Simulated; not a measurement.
## Cost against result

Saddle point of C₂H₁₀SeSi, singlet (C₂H₈Si (C[SiH2]C) + H₂Se → CH₆SeSi ([CH3][SiH2][SeH]) + CH₄; bonds formed: Si1–Se7, C2–H6; bonds broken: Si1–C2, H6–Se7), PBE0-D4/def2-TZVP structure:

```xyz
14
angstrom
Si -0.6558 -0.0905 -0.4536
C 0.7473 -1.4421 0.4830
H -0.6635 -1.1494 -1.5243
H -2.0184 -0.1808 0.1066
C 0.0507 1.4063 -1.3007
H 0.3829 -0.3267 0.9862
Se -0.1691 1.3500 1.8860
H 1.3250 -1.5118 1.4115
H 1.4396 -1.4527 -0.3574
H 0.0509 -2.2792 0.4505
H 0.0744 1.2568 -2.3833
H 1.0678 1.5958 -0.9498
H -0.5450 2.2857 -1.0516
H -1.0869 0.5385 2.6969
```

Barriers are electronic and count from the start structure reached by relaxing down the imaginary mode.

Basis: as named in each row; cores frozen in the correlated methods. Filled d shells of the heavier atoms are correlated. The def2 sets are not built for correlating such inner shells, so the correlated values are less sure here. B3LYP uses VWN-RPA correlation. Extrapolation: Hartree–Fock as exp(−7.88 √X), correlation as X^−2.97.

Times are rough, for one single point on 8 threads of a shared host (Intel Xeon).

The estimate by CCSD(T) at an estimated basis limit (MP2 extrapolated from triple and quadruple zeta, plus CCSD(T) − MP2 in triple zeta) is 216.0 kJ/mol.

| method | basis | time (s) | barrier (kJ/mol) | method less estimate |
| --- | --- | --- | --- | --- |
| HF | STO-3G | under 1 | 494.7 | 278.7 |
| PBE-D4 | STO-3G | 1 | 335.7 | 119.7 |
| SPW92 | def2-SVP | 2 | 160.9 | -55.1 |
| B3LYP-D4 | 6-31G | 3 | 234.1 | 18.1 |
| PBE-D4 | def2-SVP | 3 | 188.1 | -27.9 |
| SPW92 | def2-TZVPP | 4 | 154.0 | -62.0 |
| PBE-D4 | def2-TZVPP | 4 | 179.6 | -36.4 |
| PBE0-D4 | def2-SVP | 5 | 205.6 | -10.4 |
| BLYP-D4 | def2-TZVPP | 6 | 201.6 | -14.4 |
| BHLYP-D4 | def2-TZVPP | 6 | 232.8 | 16.8 |
| r2SCAN-D4 | def2-TZVPP | 7 | 192.9 | -23.1 |
| B3LYP-D4 | def2-TZVPP | 7 | 213.9 | -2.1 |
| PBE0-D4 | def2-TZVPP | 8 | 195.8 | -20.2 |
| CAM-B3LYP-D4 | def2-TZVPP | 8 | 227.1 | 11.1 |
| r2SCAN0-D4 | def2-TZVPP | 9 | 203.3 | -12.7 |
| wB97M-V | def2-SVP | 10 | 225.0 | 9.0 |
| wB97M-V | def2-TZVPP | 11 | 215.7 | -0.3 |
| RPA on PBE | def2-TZVPP | 11 | 228.6 | 12.6 |
| wB97X-V | def2-TZVPP | 12 | 224.0 | 8.0 |
| PBE-QIDH | def2-TZVPP | 12 | 209.4 | -6.6 |
| B97M-V | def2-TZVPP | 13 | 218.0 | 2.0 |
| B2PLYP | def2-TZVPP | 15 | 222.5 | 6.5 |
| CCSD(T) | def2-SVP | 17 | 252.1 | 36.1 |
| MP2 | def2-QZVPP | 60 | 207.0 | -9.0 |
| CCSD(T) | def2-TZVPP | 250 | 224.2 | 8.2 |

All methods are single points on the PBE0-D4 structures.

T1 diagnostic: at most 0.011.

Labels in which every atom is bracketed show which atoms are joined, not bond orders.
